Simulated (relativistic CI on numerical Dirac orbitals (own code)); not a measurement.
# What each ingredient does to the levels of Fl²⁺

Base calculation: Dirac-Coulomb-Breit CI, orbitals from a KLI potential per configuration, model QED (radiative potential, 1s self-energy scaled to tabulated hydrogen-like ionisation energies up to Z = 110 and extrapolated), valence Slater integrals scaled by 0.85, P86 correlation energy added to each configuration.

Configuration list (outside the closed core [Rn] 5f14): 6d¹⁰7s², 6d¹⁰7s7p, 6d¹⁰7s7d, 6d⁹7s²7p, 6d⁹7s²6f, 6d¹⁰7s8s, 6d¹⁰7s8p, 6d⁹7s²8s, 6d¹⁰7s6f, 6d¹⁰7s9s, 6d⁹7s²8p, 6d⁹7s²7d, 6d¹⁰7s8d, 6d¹⁰7s9p, 6d¹⁰7p7d, 6d¹⁰7s7f, 6d⁹7s²9s, 6d¹⁰7s5g, 6d¹⁰7s10s, 6d¹⁰7s9d, 6d¹⁰7s10p, 6d⁹7s²8d, 6d⁹7s²9p, 6d¹⁰7s10d, 6d⁹7s²7f, 6d⁹7s²5g, 6d⁹7s²10s, 6d¹⁰7p², 6d⁹7p³, 6d⁹6f7p², 6d¹⁰7d², 6d⁹7p7d², 6d⁹6f7d², 6d¹⁰6f², 6d⁹6f²7p, 6d⁹6f³, 6d¹⁰6f7p. Double excitations out of closed p, d and f shells are left out; levels of such configurations are missing from the list, as are those of other unlisted configurations, and high levels can miss mixing partners. These lack a partner that the ground configuration has and come out too high: 6d⁹7s²8s, 6d⁹7s²8p, 6d⁹7s²7d, 6d⁹7s²9s, 6d⁹7s²8d.

Variants: (1) Slater integrals left unscaled; (2) valence Slater integrals scaled by 0.75; (3) QED terms removed. Shifts of the energy above 6d¹⁰7s² ¹S0, in cm⁻¹, for the lowest level and the first level of each name with at least 55 % of one term (blank where a level changes its place among those of its configuration and J or its character, or is not in the variant):

```
        Level      Base     Δ(1)     Δ(2)     Δ(3)
  6d¹⁰7s² ¹S0       0.0      0.0      0.0      0.0
6d¹⁰7s7p ³P°0   64300.3  -1948.1  +1290.6   +480.7
6d¹⁰7s7p ³P°1   70858.2  -1306.5   +793.7   +463.8
6d⁹7s²7p ³P°2   82502.7  -1880.7  +1259.0   -265.1
6d⁹7s²7p ³F°2  114760.7  -1412.1   +968.8   -246.4
6d¹⁰7s7p ³P°2  118192.3   -455.7   +333.2   +403.4
6d⁹7s²7p ³F°4  135623.8   +231.9   -171.6   -217.7
6d⁹7s²7p ³D°3  140923.4  +1226.6   -825.4   -215.7
6d⁹7s²7p ¹P°1  144585.4  +2123.9  -1450.1    -67.2
6d⁹7s²7p ³P°0  165695.3   +196.6   -109.0   -272.5
  6d¹⁰7p² ³P0  167339.8  +1406.8   -873.1  +1014.6
 6d¹⁰7s8s ³S1  172388.0   +493.5   -278.3   +468.2
 6d¹⁰7s8s ¹S0  176124.5  +1177.4   -723.6   +459.0
 6d¹⁰7s7d ¹D2  188136.8   +197.8   -152.6   +559.3
 6d¹⁰7s7d ³D1  188583.3   +571.7   -330.9   +586.0
 6d¹⁰7s7d ³D2  189708.1   +223.7    -82.6   +606.8
 6d¹⁰7s7d ³D3  190280.9   +373.2   -209.4   +424.9
6d¹⁰7s8p ³P°0  193061.0   +708.4   -411.6   +561.4
6d¹⁰7s8p ³P°1  193658.2   +733.3   -437.0   +555.9
 6d⁹7s²8s ³D3  195049.9   +905.1   -530.4   -174.1
 6d⁹7s²8s ¹D2  195379.9   +924.1   -545.9   -279.6
6d¹⁰7s8p ³P°2  204768.3   +631.5   -360.8   +550.2
```

For a near-neutral ion this model can misplace configurations by up to about 10,000 cm⁻¹ (more where the count of f electrons changes) and terms by 10 to 25 % of their spread. Rates follow the energies as ν³ (E1, M1) or ν⁵ (E2), so they and the lifetimes can be off by large factors. The fine structure of a lone outer electron comes out too small, for d and f at times inverted, and misplaced configurations move strength between like terms.

Ionisation energy from the two ground configurations alone: base 34.84 eV; QED terms removed 34.92 eV.

LS names give the leading component of a level, which can be under half, so a name can repeat, a term be missing and a line seem to break the LS rules.

Timing: 4 timed runs behind this took 7.5 to 8.2 s of wall time each, on one thread of Arm Neoverse V2. The hosts were shared with other jobs, which can slow a run.
